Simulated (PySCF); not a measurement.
Compound: C3H8BFO.
Atom-mapped SMILES: `[BH2:1][O:2][C@H:3]([CH3:4])[CH2:5][F:6]` (hydrogens: H7, H8 on B1; H9 on C3; H10, H11, H12 on C4; H13, H14 on C5)

Geometry (PBE0-D3(BJ)/def2-SVP, Å), atoms numbered from 1 in this order:
```
atom  x, y, z in Å
B1     2.1002    0.6540   -0.3792
O2     0.7634    0.7241   -0.4657
C3    -0.1050   -0.2012    0.1666
C4    -0.8730   -0.9837   -0.8742
C5    -1.0178    0.6069    1.0747
F6    -1.8739   -0.2371    1.7319
H7     2.6237   -0.2302    0.2689
H8     2.7315    1.4979   -0.9697
H9     0.4873   -0.8912    0.7951
H10   -0.1956   -1.6103   -1.4718
H11   -1.6104   -1.6321   -0.3807
H12   -1.4034   -0.2975   -1.5523
H13   -0.4203    1.1654    1.8146
H14   -1.6029    1.3273    0.4771
```

Computed with PySCF at CAM-B3LYP/def2-SVPD, non-relativistic, on one gas-phase PBE0-D3(BJ)/def2-SVP geometry that isn't relaxed in the solvent. The solvent is an IEF-PCM continuum (Bondi radii, 1.10 Å for H, scaled by 1.2), and excitations are vertical TDDFT with non-equilibrium linear response and a frozen core. The model holds no explicit solvent molecules, cavitation or dispersion.

Gas-phase singlets (H = HOMO, L = LUMO):

```
state  E (eV)  λ (nm)      f  leading configuration
   S1   6.321     196  0.000                H→L 96%
   S2   8.035     154  0.005              H-2→L 58%
   S3   8.191     151  0.171              H-1→L 75%
   S4   8.613     144  0.046              H→L+1 85%
   S5   9.062     137  0.041            H-1→L+1 75%
```

Question: How does the list change in chloroform (ε = 4.711)?

Answer: 
```
state  E (eV)  λ (nm)      f  leading configuration  change by rank (eV)
   S1   6.332     196  0.000                H→L 95%               +0.011
   S2   7.983     155  0.007              H-2→L 60%               -0.052
   S3   8.098     153  0.215              H-1→L 75%               -0.093
   S4   8.631     144  0.059              H→L+1 84%               +0.018
   S5   9.059     137  0.053            H-1→L+1 64%               -0.003
```

Question: Give the list for acetonitrile (ε = 35.69), n² = 1.81.

Answer: 
| state | E (eV) | λ (nm) | f | leading configuration | change by rank (eV) |
| --- | --- | --- | --- | --- | --- |
| S1 | 6.351 | 195 | 0.000 | H→L 95% | +0.030 |
| S2 | 7.973 | 155 | 0.005 | H-2→L 62% | -0.062 |
| S3 | 8.099 | 153 | 0.208 | H-1→L 76% | -0.092 |
| S4 | 8.648 | 143 | 0.053 | H→L+1 84% | +0.035 |
| S5 | 9.060 | 137 | 0.047 | H-1→L+1 59% | -0.002 |

Question: The ground-state energy changes by -0.143 eV from gas to acetonitrile. By how much does the total energy of gas-phase S1 change?

Answer: E(S1) = E(S0) + excitation energy, so it changes by -0.143 + 0.030 = -0.113 eV: it is lowered less than the ground state, which is what a blue shift means. This is the vertical state, with the slow part of the continuum still set for S0.

Question: How do the frontier levels move from gas to acetonitrile?

Answer: 
```csv
orbital,gas (eV),solvent (eV),change (eV),"Löwdin shares, gas","Löwdin shares, solvent"
LUMO+2,1.78,1.85,+0.07,"B1 23 %, C5 13 %, F6 12 %, C4 11 %","F6 21 %, B1 17 %, C5 15 %, C4 9 %"
LUMO+1,1.18,1.34,+0.16,"B1 48 %, C4 9 %, C5 8 %, H10 6 %","B1 55 %, C4 7 %, C5 6 %, H8 5 %"
LUMO,0.43,0.56,+0.13,"B1 45 %, O2 25 %, H7 13 %, H8 11 %","B1 46 %, O2 24 %, H7 13 %, H8 11 %"
HOMO,-10.28,-10.21,+0.07,"O2 32 %, B1 29 %, H7 17 %, H8 15 %","O2 33 %, B1 27 %, H7 17 %, H8 14 %"
HOMO-1,-10.73,-10.54,+0.19,"O2 25 %, C3 17 %, C5 16 %, F6 15 %","O2 24 %, C3 18 %, C5 17 %, F6 14 %"
HOMO-2,-11.04,-10.79,+0.25,"C3 19 %, C5 14 %, F6 12 %, C4 11 %","C3 20 %, C5 14 %, C4 12 %, F6 10 %"
HOMO-3,-11.76,-11.60,+0.16,"F6 31 %, O2 16 %, C5 15 %, C4 8 %","F6 27 %, O2 16 %, C5 16 %, C4 10 %"
```

The HOMO–LUMO gap goes from 10.71 to 10.77 eV.

Timing: 3 timed runs behind this (TDDFT CAM-B3LYP/def2-SVPD; inputs of 14 atoms) took 54 to 64 s of wall time each, on one thread (processor not recorded).
